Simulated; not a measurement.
Task: Coulomb parameter of the 4f shell of the europium ion Eu3+ in the model configuration [Xe] 4f4 5d2, as a second difference U = [E(n + 0.5) + E(n - 0.5) - 2 E(n)] / (0.5)^2 with all orbitals relaxed. "Bare": the charge of the atom changes with n. "Screened": the 5d shell takes up the change at fixed total charge, which measures U(4f,4f) + U(5d,5d) - 2 U(4f,5d). Method: scalar-relativistic Kohn-Sham, r2SCAN, spin-unpolarised, spherical densities, finite nucleus; meta-GGA in the generalised Kohn-Sham scheme; Fermi nuclear charge, rms radius 5.1115 fm; computed with a radial shooting solver on a logarithmic mesh with Libxc functionals. Estimate both.

Result: U(bare) = 20.345 eV, U(screened by 5d) = 6.127 eV, against the Slater integral F0(4f,4f) = 31.596 eV with frozen orbitals.

Cost: 5 timed runs behind this needed 0.08 to 0.1 s of wall time each (median 0.1 s), on one thread (processor not recorded).
